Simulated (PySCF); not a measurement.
Computed with TPSSh-D3(BJ)/def2-TZVP // BP86-D3(BJ)/def2-SVP in PySCF. Gas-phase values, no solvent. One relaxed conformer stands for a flexible species; it need not be the lowest. 

Reference species: [Zr(Cl)4] (neutral, multiplicity 1).

```json
{
  "mean_distance_from_the_central_atom_to_its_bonded_neighbours": "2.335 Å",
  "charge on the central atom (Mulliken)": "1.38 e",
  "LUMO": "-3.21 eV"
}
```

Changed species: [Zr(Cl)2(CH3)2] (2 of 4 Cl replaced by CH3; the reference has 0 of 4 Cl replaced by CH3).

**Question.** What does the change do to the mean distance from the central atom to its bonded neighbours, charge on the central atom (Mulliken) and LUMO?

**Answer.** the mean distance from the central atom to its bonded neighbours drops by 0.057 Å, to 2.278 Å; the charge on the central atom (Mulliken) falls by 0.04 e, to 1.34 e; the LUMO rises by 0.81 eV, to -2.40 eV.
